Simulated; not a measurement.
Reactions of H6N2Si (`N[SiH2]N`).

Gas-phase electronic energies from the program, PBE0-D4/def2-TZVP geometries. CCSD(T)/CBS is the MP2 limit (def2-TZVPP, def2-QZVPP) plus CCSD(T) − MP2 in def2-TZVPP, frozen cores. Small cases extrapolate CCSD(T) itself. Double bonds are as drawn, so ΔE can hold a change between cis and trans. DFT in def2-TZVPP. B3LYP here is the variant with VWN-RPA as its local correlation; programs differ in this. Open shells (•) are unrestricted, without spin–orbit coupling. Spin–orbit coupling would lower the free atoms: a little for Cl. Elements past krypton have def2 core potentials. For Sb outer-core shells are correlated without core-valence functions, so the limit isn't a true one: a few kJ/mol of doubt a bond, and 10 to 20 or more in all where bonds break to atoms. Each species was taken in one conformer, which may not be the lowest.

| reaction | B3LYP-D4 (kcal/mol) | HF/CBS(def2) (kcal/mol) | PBE-D4 (kcal/mol) | ωB97M-V (kcal/mol) | CCSD(T)/CBS(def2) (kcal/mol) |
| --- | --- | --- | --- | --- | --- |
| `N[SiH2]N` + `CCC(Cl)Cl` → `N[SiH2]C(Cl)Cl` + `CCN` | 25.6 | 27.3 | 24.0 | 26.5 | 27.1 |
| `N[SiH2]N` + `C[SiH](O)[SbH2]` → `N[SiH2][SbH2]` + `C[SiH](N)O` | -1.2 | -1.2 | -1.3 | -1.3 | -1.0 |
| `N[SiH2]N` + `CB/C(F)=C\O` → `CB[SiH](N)N` + `O/C=C\F` | 15.6 | 15.9 | 14.5 | 16.1 | 14.1 |
| `N[SiH2]N` + `BO` → `BO[SiH2]N` + NH₃ | -10.5 | -12.0 | -8.9 | -10.0 | -10.5 |
| `N[SiH2]N` + Cl• → `[NH][SiH2]N`• + HCl | 10.7 | 11.3 | 8.0 | 10.8 | 12.0 |
| `N[SiH2]N` + `C=C[SiH2]BN` → `NB[SiH2]N` + `C=C[SiH2]N` | 5.3 | 5.5 | 5.4 | 5.4 | 5.8 |
| `N[SiH2]N` + `C[SiH2]O` → `C[SiH2]O[SiH2]N` + NH₃ | -17.0 | -18.0 | -14.9 | -16.1 | -16.5 |
| `N[SiH2]N` + `FC[SiH3]` → `N[SiH2]C(F)[SiH3]` + NH₃ | 15.6 | 21.2 | 13.5 | 15.7 | 15.9 |
| `N[SiH2]N` + `CCSCN` → `NC[SiH](N)N` + `CCS` | -5.0 | -4.4 | -4.9 | -5.3 | -4.8 |
| `N[SiH2]N` + `O=CO` → `N[SiH2]C(=O)O` + NH₃ | 16.1 | 20.4 | 14.2 | 16.4 | 16.3 |

Largest T1 diagnostic: 0.016, for `O=CO`.

Extrapolated directly: `N[SiH2]N` + Cl• → `[NH][SiH2]N`• + HCl.

Wall times of runs on species here (2 to 14 atoms): PBE-D4/def2-TZVPP single point (27 runs), 0.25 to 6 s each on 2 to 4 threads; B97M-V/def2-TZVPP single point (19 runs), 0.7 to 25 s each on 2 to 4 threads; MP2/def2-QZVPP single point (20 runs), 8.5 to 51 s each on 2 to 4 threads; CCSD(T)/def2-TZVPP single point (27 runs), 0.25 s to 12 min each on 2 to 4 threads, plus one NVIDIA H100 GPU for 2 of the runs. They ran on various AMD EPYC, Arm Neoverse and Intel Xeon processors (where recorded). Some hosts and some GPUs were shared, and the program was a development build.
